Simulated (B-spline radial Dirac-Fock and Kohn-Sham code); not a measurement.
## Core and valence levels of Bk⁹¹⁺

System: Bk⁹¹⁺, 1s2 2s2 2p2; nuclear rms radius 5.8153 fm (A = 247).

The run's input, task.json:

```json
{"items": [{
  "Z": 97,
  "q": 91,
  "cfg": [[1, 0, 2], [2, 0, 2], [2, 1, 2]],
  "A": 247,
  "rrms": 5.8153,
  "do": ["binding"]
}]}
```

Run with: `python xray_run.py task.json out`

Level of theory: Dirac-Fock ΔSCF + Breit + QED; a radial atomic solver. Correlation energy is missing from these numbers. Energies are counted from the vacuum level.

All terms are in eV, carry their sign (relaxation lowers the binding energy) and add up to the binding energy; ⟨r⟩ is the mean radius of the orbital in the initial state.

```csv
subshell,−ε (Koopmans),relaxation,Breit,self-energy,vacuum polarisation,binding energy,⟨r⟩ (bohr)
1s,144838.8,-15.13,-475.49,-429.94,116.21,144034.5,0.013
2s,36148.7,-1.45,-57.77,-77.95,20.39,36031.9,0.051
2p,32153.0,-1.52,-54.55,-9.84,0.93,32088.0,0.051
```

For the deepest level, K (1s), the Breit terms make up -0.330 % of the binding energy, QED -0.218 % and orbital relaxation -0.011 %.

Going to the tabulated ground configuration of the next ion removes an electron from L2,3 (2p), computed at 32088.0 eV. NIST lists 35500 ± 300 eV as the ionisation energy of this species (theoretical), +3412.00 eV from the computed value. Where a p, d or f shell is open in either ion the computed value averages over both j values and all terms, while the table refers to the lowest levels; that difference holds spin-orbit splitting (largest in heavy or highly charged ions), term energies where several electrons share open shells, and correlation, and it can reach 10 % or more.
